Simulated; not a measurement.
Calculated with an electronic-structure code (gas phase, PBE0-D4/def2-TZVP geometries, no zero-point term in ΔE). CCSD(T)/CBS is the MP2 limit (def2-TZVPP, def2-QZVPP) plus CCSD(T) − MP2 in def2-TZVPP, frozen cores. One conformer a species, not always the lowest.

Reaction (isomerisation): `C=C[SiH](O)O` → `[SiH3]OC1CO1`

`C=C[SiH](O)O`:

```xyz
11

C    -1.597   -0.855    0.501
C    -0.577   -0.115    0.928
Si    0.640    0.690   -0.209
O     0.190    0.214   -1.718
O     2.187    0.273    0.163
H    -2.296   -1.327    1.187
H    -1.772   -1.017   -0.558
H    -0.449    0.018    2.001
H     0.657    2.169   -0.105
H     0.649    0.612   -2.459
H     2.369   -0.662    0.270
```

`[SiH3]OC1CO1`:

Z-matrix (Å, degrees):
```
Si
O 1 1.662
H 1 1.483 2 111.7
H 1 1.481 2 103.8 3 118.8
H 1 1.486 2 111.6 3 -123.2
C 2 1.368 1 122.7 3 63.6
O 6 1.404 2 116.9 1 -3.4
C 6 1.456 2 121.8 1 66.7
H 6 1.088 2 111.9 1 -139.6
H 8 1.086 6 120.8 2 152.9
H 8 1.087 6 118.3 2 -2.0
```

```tsv
level	ΔE (kcal/mol)
SCS-MP2/def2-QZVPP	71.8
HF/CBS(def2)	72.2
```

Task: What does CCSD(T)/CBS give? (Best estimate.)

Result: Computed: +72.7 kcal/mol. The listed levels differ from it by -0.9, -0.5 kcal/mol.

Largest T1 diagnostic among the species: 0.012.

From PBE to PBE0 (25 % exact exchange), in def2-TZVPP and without D4, ΔE moves by +1.5 kcal/mol.

CCSD(T)/CBS has its own doubt, a few kJ/mol and more with outer-core shells, so smaller differences from it don't rank the levels.

Wall times of runs on species here (11 atoms): PBE0-D4/def2-TZVPP single point (2 runs), 2.5 to 2.7 s each; MP2/def2-QZVPP single point (2 runs), 20 to 22 s each; PBE0-D4/def2-TZVP relaxation (2 runs), 24 to 29 s each; PBE0-D4/def2-TZVP vibrational analysis, 2.1 min; CCSD(T)/def2-TZVPP single point (2 runs), 2.3 to 2.4 min each. They ran on 4 threads of Arm Neoverse V1 or Arm Neoverse V2. The hosts were shared, and the program was a development build.
